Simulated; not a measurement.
Reactions of H7NSi2, SMILES `N[SiH2][SiH3]`.

Computed with an electronic-structure code on PBE0-D4/def2-TZVP structures; ΔE is electronic, products minus reactants. CCSD(T)/CBS adds triple-zeta CCSD(T) − MP2 to the extrapolated MP2 energy (def2 sets, frozen cores). This one scheme is used for every species. def2 core potentials past Kr. For As, Ga, Se, Sn outer-core shells are correlated without core-valence functions, which leaves a few kJ/mol of doubt a bond. Scalar relativity is left out up to krypton. Each species was taken in one conformer, which may not be the lowest.

| reaction | HF/CBS(def2) (kJ/mol) | CCSD(T)/CBS(def2) (kJ/mol) |
| --- | --- | --- |
| `N[SiH2][SiH3]` + CH₃NH₂ → `CN[SiH2][SiH3]` + NH₃ | 5 | -3 |
| `N[SiH2][SiH3]` + `[OH][Ga]([F])[F]` → `[F][Ga]([F])[O][SiH3]` + `N[SiH3]` | -133 | -99 |
| `N[SiH2][SiH3]` + `N[Si](O)(O)O` → `N[SiH2]O[Si](N)(O)O` + SiH₄ | -151 | -137 |
| `N[SiH2][SiH3]` + `C[SeH]` → `N[SiH2]C[SeH]` + SiH₄ | -11 | -15 |
| `N[SiH2][SiH3]` + `OC[SiH2]Cl` → `[SiH3]OC[SiH2]Cl` + `N[SiH3]` | -119 | -90 |
| `N[SiH2][SiH3]` + `[SiH3][SeH]` → `N[SiH2][Se][SiH3]` + SiH₄ | -84 | -86 |
| `N[SiH2][SiH3]` + `C=NCO` → `C=NCO[SiH3]` + `N[SiH3]` | -115 | -92 |
| `N[SiH2][SiH3]` + `O[AsH2]` → `O[AsH][SiH3]` + `N[SiH3]` | -28 | -26 |
| `N[SiH2][SiH3]` + `C=C(F)[NH][SnH3]` → `C=C(F)[SiH2]N` + `[SiH3][NH][SnH3]` | -85 | -80 |

Largest T1 diagnostic: 0.015, for `[OH][Ga]([F])[F]`.

Wall-clock times of runs on species here (4 to 15 atoms): PBE0-D4/def2-TZVP relaxation (23 runs), 2 s to 2.7 min each on 2 to 4 threads, plus one NVIDIA H100 GPU for one of the runs; PBE0-D4/def2-TZVP vibrational analysis (15 runs), 7.5 s to 3.2 min each on 2 to 4 threads. They ran on various AMD EPYC and Arm Neoverse processors (where recorded). Some hosts and some GPUs were shared, and the program was a development build.
